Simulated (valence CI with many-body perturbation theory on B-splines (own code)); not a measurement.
**E1 line list for Mt⁹⁵⁺**

Calculated by relativistic CI+MBPT: four valence electrons over a frozen Dirac-Fock core [Ne], a basis of 11 s, 11 p, 9 d, 7 f, 5 g, 2 h, 1 i functions for each j, with the one-electron correlation potential Σ1 (screened to all orders), the two-electron term Σ2, the three-electron term Σ3, Breit, model QED; selected single and double excitations, second order for the rest (own B-spline code, finite nucleus).

The last digits are not significant, and no measured levels were compared; by estimate large intervals hold to a few tenths of a per cent, small ones and those within an open d or f shell to about a per cent.

Lines 151 to 200 of 279 in falling wavelength, among levels below 6540.6 eV, chosen from the strongest by gf and those to the six lowest levels. Wavelengths and rates use the calculated energies. Electric multipoles are in the length gauge, E1 and E2 with the static RPA response of the core. Weak lines are less certain than strong ones. Lines between different terms over intervals too small for the method are left out, as are lines whose strength nearly cancels. The highest levels of a list are the least certain.

Levels are named by their leading jj configuration (3d3/2^4 stands for four electrons in 3d with j = 3/2), which in mixed levels can hold well under half, so a name can repeat and another be missing. Letters in brackets count levels of one name in rising energy.

| λ vac (nm) | Upper | Lower | A (s⁻¹) | log gf | Branch % |
| --- | --- | --- | --- | --- | --- |
| 0.4249 | (3s 3p1/2 3p3/2^2) J=2 [b] | (3s^2 3p1/2 3p3/2) J=1 | 7.56e+12 | -0.99 | 17.0 |
| 0.4245 | (3p1/2^2 3p3/2 3d3/2) J=2 | (3s 3p1/2^2 3d3/2) J=1 | 4.47e+13 | -0.22 | 98.9 |
| 0.4243 | (3p1/2^2 3p3/2^2) J=0 | (3s 3p1/2^2 3p3/2) J=1 | 3.31e+13 | -1.05 | 97.8 |
| 0.4240 | (3s 3p1/2 3p3/2 3d5/2) J=3 [d] | (3s^2 3p1/2 3d5/2) J=3 | 3.30e+13 | -0.21 | 37.6 |
| 0.4240 | (3s 3p1/2 3p3/2^2) J=1 [a] | (3s^2 3p1/2 3p3/2) J=1 | 2.82e+13 | -0.64 | 98.7 |
| 0.4239 | (3s 3p1/2 3p3/2 3d3/2) J=3 [b] | (3s^2 3p1/2 3d3/2) J=2 | 4.79e+13 | -0.04 | 40.3 |
| 0.4238 | (3s 3p1/2 3p3/2 3d5/2) J=2 [c] | (3s^2 3p1/2 3d5/2) J=2 | 9.55e+12 | -0.89 | 61.1 |
| 0.4233 | (3s 3p1/2 3p3/2 3d3/2) J=2 [b] | (3s 3p1/2^2 3p3/2) J=2 | 2.87e+12 | -1.41 | 9.5 |
| 0.4233 | (3s 3p1/2 3p3/2 3d5/2) J=3 [d] | (3s^2 3p1/2 3d5/2) J=2 | 5.12e+13 | -0.02 | 58.3 |
| 0.4232 | (3p1/2^2 3p3/2 3d3/2) J=1 | (3s 3p1/2^2 3d3/2) J=1 | 1.16e+13 | -1.03 | 46.7 |
| 0.4232 | (3s 3p1/2 3p3/2 3d5/2) J=1 [c] | (3s^2 3p1/2 3d5/2) J=2 | 6.27e+12 | -1.30 | 65.6 |
| 0.4225 | (3s 3p1/2 3p3/2 3d3/2) J=1 [b] | (3s^2 3p1/2 3d3/2) J=2 | 4.99e+13 | -0.40 | 38.9 |
| 0.4224 | (3p1/2^2 3p3/2 3d3/2) J=3 | (3s 3p1/2^2 3d3/2) J=2 | 1.23e+14 | 0.36 | 99.6 |
| 0.4222 | (3s 3p1/2 3p3/2 3d3/2) J=3 [c] | (3s^2 3p1/2 3d3/2) J=2 | 8.40e+13 | 0.20 | 69.7 |
| 0.4219 | (3s 3p1/2 3p3/2 3d3/2) J=1 [b] | (3s 3p1/2^2 3p3/2) J=1 | 5.97e+12 | -1.32 | 4.7 |
| 0.4219 | (3s 3p1/2 3p3/2^2) J=1 [b] | (3s^2 3p1/2 3p3/2) J=2 | 1.25e+14 | 0.00 | 81.4 |
| 0.4218 | (3s 3p1/2 3p3/2 3d3/2) J=1 [c] | (3s^2 3p1/2 3d3/2) J=2 | 9.02e+13 | -0.14 | 71.7 |
| 0.4213 | (3s 3p1/2 3p3/2 3d5/2) J=2 [d] | (3s^2 3p1/2 3d5/2) J=3 | 9.87e+13 | 0.12 | 75.9 |
| 0.4212 | (3s 3p1/2 3p3/2 3d3/2) J=1 [c] | (3s 3p1/2^2 3p3/2) J=1 | 5.69e+09 | -4.34 | 0.0 |
| 0.4211 | (3s 3p1/2 3p3/2 3d3/2) J=2 [c] | (3s 3p1/2^2 3p3/2) J=2 | 1.08e+13 | -0.84 | 22.5 |
| 0.4206 | (3s 3p1/2 3p3/2 3d5/2) J=2 [d] | (3s^2 3p1/2 3d5/2) J=2 | 2.69e+13 | -0.45 | 20.7 |
| 0.4205 | (3s 3p1/2 3p3/2 3d3/2) J=2 [d] | (3s^2 3p1/2 3d3/2) J=2 | 3.53e+13 | -0.33 | 19.4 |
| 0.4201 | (3s 3p1/2 3p3/2^2) J=1 [b] | (3s^2 3p1/2 3p3/2) J=1 | 2.83e+13 | -0.65 | 18.5 |
| 0.4199 | (3s 3p1/2 3p3/2 3d3/2) J=2 [d] | (3s 3p1/2^2 3p3/2) J=1 | 6.22e+12 | -1.09 | 3.4 |
| 0.4197 | (3s 3p1/2 3p3/2 3d3/2) J=2 [f] | (3s^2 3p1/2 3d3/2) J=1 | 2.71e+14 | 0.55 | 74.5 |
| 0.4185 | (3s 3p1/2 3p3/2 3d3/2) J=3 [b] | (3s 3p1/2^2 3p3/2) J=2 | 7.09e+13 | 0.11 | 59.6 |
| 0.4180 | (3s^2 3p3/2 3d3/2) J=3 | (3s^2 3p1/2 3p3/2) J=2 | 1.02e+14 | 0.27 | 99.9 |
| 0.4172 | (3s 3p1/2 3p3/2 3d3/2) J=1 [b] | (3s 3p1/2^2 3p3/2) J=2 | 7.20e+13 | -0.25 | 56.1 |
| 0.4168 | (3s 3p1/2 3p3/2 3d3/2) J=3 [c] | (3s 3p1/2^2 3p3/2) J=2 | 3.63e+13 | -0.18 | 30.1 |
| 0.4165 | (3s 3p1/2 3p3/2 3d3/2) J=1 [c] | (3s 3p1/2^2 3p3/2) J=2 | 3.54e+13 | -0.56 | 28.2 |
| 0.4163 | (3s 3p1/2 3d3/2^2) J=1 [a] | (3s 3p1/2^2 3d3/2) J=2 | 7.76e+13 | -0.22 | 55.6 |
| 0.4160 | (3s^2 3d3/2 3d5/2) J=3 | (3s^2 3p1/2 3d5/2) J=3 | 1.39e+14 | 0.40 | 66.6 |
| 0.4159 | (3s 3p1/2 3p3/2 3d3/2) J=2 [e] | (3s^2 3p1/2 3d3/2) J=2 | 6.94e+13 | -0.05 | 28.5 |
| 0.4153 | (3s^2 3d3/2 3d5/2) J=3 | (3s^2 3p1/2 3d5/2) J=2 | 6.66e+13 | 0.08 | 31.9 |
| 0.4153 | (3s 3p1/2 3p3/2 3d3/2) J=2 [e] | (3s 3p1/2^2 3p3/2) J=1 | 6.01e+13 | -0.11 | 24.6 |
| 0.4152 | (3s 3p1/2 3p3/2 3d3/2) J=2 [d] | (3s 3p1/2^2 3p3/2) J=2 | 1.27e+14 | 0.21 | 69.8 |
| 0.4148 | (3s^2 3p3/2 3d3/2) J=1 | (3s^2 3p1/2 3p3/2) J=2 | 1.27e+13 | -1.01 | 5.7 |
| 0.4147 | (3s 3p1/2 3p3/2 3d3/2) J=1 [d] | (3s^2 3p1/2 3d3/2) J=2 | 1.44e+12 | -1.95 | 0.6 |
| 0.4146 | (3s^2 3d3/2 3d5/2) J=4 | (3s^2 3p1/2 3d5/2) J=3 | 1.73e+14 | 0.60 | 98.5 |
| 0.4144 | (3s 3p1/2 3d3/2^2) J=1 [a] | (3s 3p1/2^2 3d3/2) J=1 | 6.18e+13 | -0.32 | 44.3 |
| 0.4144 | (3s^2 3p3/2 3d3/2) J=2 | (3s^2 3p1/2 3p3/2) J=2 | 2.01e+14 | 0.41 | 75.5 |
| 0.4143 | (3s 3p1/2 3d3/2^2) J=1 [b] | (3s 3p1/2^2 3d3/2) J=2 | 2.59e+13 | -0.70 | 13.4 |
| 0.4141 | (3s 3p1/2 3p3/2 3d3/2) J=1 [d] | (3s 3p1/2^2 3p3/2) J=1 | 2.32e+14 | 0.25 | 92.5 |
| 0.4141 | (3s^2 3d3/2 3d5/2) J=2 | (3s^2 3p1/2 3d5/2) J=3 | 4.91e+13 | -0.20 | 23.4 |
| 0.4139 | (3s 3p1/2 3d3/2^2) J=0 | (3s 3p1/2^2 3d3/2) J=1 | 1.83e+14 | -0.33 | 99.9 |
| 0.4139 | (3s^2 3d3/2^2) J=0 [b] | (3s^2 3p1/2 3d3/2) J=1 | 3.96e+14 | 0.01 | 99.6 |
| 0.4134 | (3s^2 3d3/2 3d5/2) J=2 | (3s^2 3p1/2 3d5/2) J=2 | 1.57e+14 | 0.30 | 75.0 |
| 0.4134 | (3s 3p1/2 3d3/2^2) J=2 [b] | (3s 3p1/2^2 3d3/2) J=2 | 2.03e+14 | 0.41 | 82.0 |
| 0.4132 | (3s^2 3d3/2^2) J=0 [a] | (3s 3p1/2^2 3p3/2) J=1 | 1.64e+14 | -0.38 | 82.8 |
| 0.4132 | (3s^2 3p3/2 3d3/2) J=0 | (3s^2 3p1/2 3p3/2) J=1 | 1.68e+14 | -0.37 | 99.9 |

Problem. How does gf follow from A for the line at 0.4165 nm?

Solution. gf = 1.4992 × (2J+1)_upper × A / σ², with σ = 24009932 cm⁻¹ and 2J+1 = 3: gf = 0.277.

Run time: the run behind this took 3.5 min on one thread of Arm Neoverse V1. The host was shared with other jobs, which can slow a run.
